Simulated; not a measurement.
Problem. Coulomb parameter of the 5f shell of neutral neptunium in the model configuration [Rn] 5f2.5 6d1 7s2 7p1.5, as a second difference U = [E(n + 0.5) + E(n - 0.5) - 2 E(n)] / (0.5)^2 with all orbitals relaxed. "Bare": the charge of the atom changes with n. "Screened": the 7p shell takes up the change at fixed total charge, which measures U(5f,5f) + U(7p,7p) - 2 U(5f,7p). Calculated with a radial shooting solver on a logarithmic mesh with Libxc functionals: scalar-relativistic Kohn-Sham, BLYP, spin-unpolarised, spherical densities, point nucleus. Estimate both.

Solution. U(bare) = 11.019 eV, U(screened by 7p) = 5.594 eV, against the Slater integral F0(5f,5f) = 19.279 eV with frozen orbitals. The step up makes a negative ion, whose loosely bound charge lowers the bare value.

Time and hardware: 5 timed runs behind this needed 0.14 to 0.16 s of wall time each (median 0.15 s), on one thread (processor not recorded).
